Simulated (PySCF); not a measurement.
## Two-component Hartree-Fock for Cm⁷⁷⁺ (curium, charge +77)

Start: [Ar] 3d1; 3d5/2 filled at m_j = +5/2. Calculated with PySCF 2.14 in an even-tempered Gaussian basis (15 s from 31 bohr⁻², ratio 2.8; 13 p from 40 bohr⁻², ratio 2.8; 8 d from 40 bohr⁻², ratio 2.8; 3 f from 120 bohr⁻², ratio 3): generalised Hartree-Fock with the X2C-1e Hamiltonian and a Gaussian nucleus; one run each with spin-orbit coupling (SO) screened by Boettger's factors, then bare. This is a chosen level, not necessarily the ground level.

| spinor shell | electrons | ε, screened SO (eV) | ε, bare SO (eV) | weight of nominal j (bare SO) | rms radius, bare SO (bohr) |
| --- | --- | --- | --- | --- | --- |
| 1s1/2 | 2 | -135757.1 | -135752.7 | 1.000 | 0.0143 |
| 2s1/2 | 2 | -31260.2 | -31259.1 | 1.000 | 0.0575 |
| 2p1/2 | 2 | -30444.2 | -30549.4 | 1.000 | 0.0477 |
| 3s1/2 | 2 | -12178.8 | -12178.5 | 1.000 | 0.142 |
| 3p1/2 | 2 | -11847.4 | -11874.4 | 1.000 | 0.133 |
| 3p3/2 | 4 | -10578.7 | -10572.2 | 1.000 | 0.151 |
| 3d5/2 | 1 | -9964.5 | -9953.0 | 1.000 | 0.132 |

(1) Where does 2p3/2 lie, and what is the 2p spin-orbit splitting (bare SO)?

```
   quantity   screened SO       bare SO
E (hartree)  -23990.44440  -23995.50279
        M_J           5/2           5/2
       ⟨J²⟩         8.750         8.750
       ⟨L²⟩         6.195         6.204
       ⟨S²⟩         0.945         0.954
```

Each row is a mean over spinors that exchange with the open shell spreads, by up to 36.734 eV (3p3/2).

Breit and QED terms are absent; they matter most for the inner s and p1/2 levels.

Densities and radii are taken from the X2C orbitals without a picture-change correction, which distorts them close to the nucleus.

Results:

(1) At -25619.9 eV, 4929.5 eV above 2p1/2.
